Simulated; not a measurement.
Results of a calculation; reference values are marked as such.
Zn18+, configuration [He] 2s1 2p6 3s2 3p1 (not the ground configuration). Code: a radial shooting solver on a logarithmic mesh with Libxc functionals. Model: Dirac Kohn-Sham, BLYP, spin-unpolarised, spherical densities, point nucleus; open shells fill j = l - 1/2 first.

Unscreened Slater integrals over Kohn-Sham orbitals (eV). Large and small components are both included. Empty in this configuration: 3p3/2.

| integral | value |
|---|---|
| F0(3p1/2,3p1/2) | 45.346 |
| F0(3p1/2,3s1/2) | 44.572 |
| G1(3p1/2,3s1/2) | 28.944 |
| F0(3p1/2,2p3/2) | 60.039 |
| G2(3p1/2,2p3/2) | 6.4203 |
| F0(3p1/2,2p1/2) | 60.223 |
| G0(3p1/2,2p1/2) | 6.0357 |
| F0(3p1/2,3p3/2) | 45.134 |
| G2(3p1/2,3p3/2) | 22.756 |
| F0(3s1/2,3s1/2) | 43.946 |
| F0(3s1/2,2p3/2) | 57.616 |
| G1(3s1/2,2p3/2) | 5.8134 |
| F0(3s1/2,2p1/2) | 57.761 |
| G1(3s1/2,2p1/2) | 5.8366 |
| F0(3s1/2,3p3/2) | 44.377 |
| G1(3s1/2,3p3/2) | 28.962 |
| F0(2p3/2,2p3/2) | 127.90 |
| F2(2p3/2,2p3/2) | 60.758 |
| F0(2p3/2,2p1/2) | 128.98 |
| G2(2p3/2,2p1/2) | 60.667 |
| F0(2p3/2,3p3/2) | 59.566 |
| F2(2p3/2,3p3/2) | 14.778 |
| G0(2p3/2,3p3/2) | 5.9245 |
| G2(2p3/2,3p3/2) | 6.4499 |
| F0(2p1/2,2p1/2) | 130.09 |
| F0(2p1/2,3p3/2) | 59.745 |
| G2(2p1/2,3p3/2) | 6.4175 |
| F0(3p3/2,3p3/2) | 44.926 |
| F2(3p3/2,3p3/2) | 22.694 |

Cost: the calculation behind this needed 0.07 s of wall time on one thread (processor not recorded).
